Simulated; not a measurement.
The numbers below are computed, except where a source is named.
Spin polarisation of the 5f11 shell in Es2+. Start: [Rn] 5f(up 5.5, down 5.5); electrons of 5f are moved from spin down to spin up, other shells keep equal spins. Level of theory: scalar-relativistic Kohn-Sham, r2SCAN, spin-polarised, spherical densities, finite nucleus; meta-GGA in the generalised Kohn-Sham scheme; Fermi nuclear charge, rms radius of each element as measured or else 0.836 A^(1/3) + 0.57 fm (a radial shooting solver on a logarithmic mesh with Libxc functionals).

moment (Bohr magnetons)	E - E(0) (eV)	e(5f up) (eV)	e(5f down) (eV)	6p down minus up (eV)
0	0.000	-18.902	-18.902	0.000
0.75	-0.109	-19.184	-18.605	0.299
1.5	-0.435	-19.454	-18.294	0.599
2.25	-0.978	-19.709	-17.970	0.900
3	-1.740	-19.951	-17.631	1.202

At moment 3 the spin-polarisation energy is -1.740 eV and the 5f exchange splitting 2.321 eV, that is 0.774 eV per Bohr magneton; E = -I m^2/4 would give I = 0.773 eV.

Run times: 5 timed runs behind this took 0.31 to 0.32 s of wall time each (median 0.31 s), on one thread (processor not recorded).
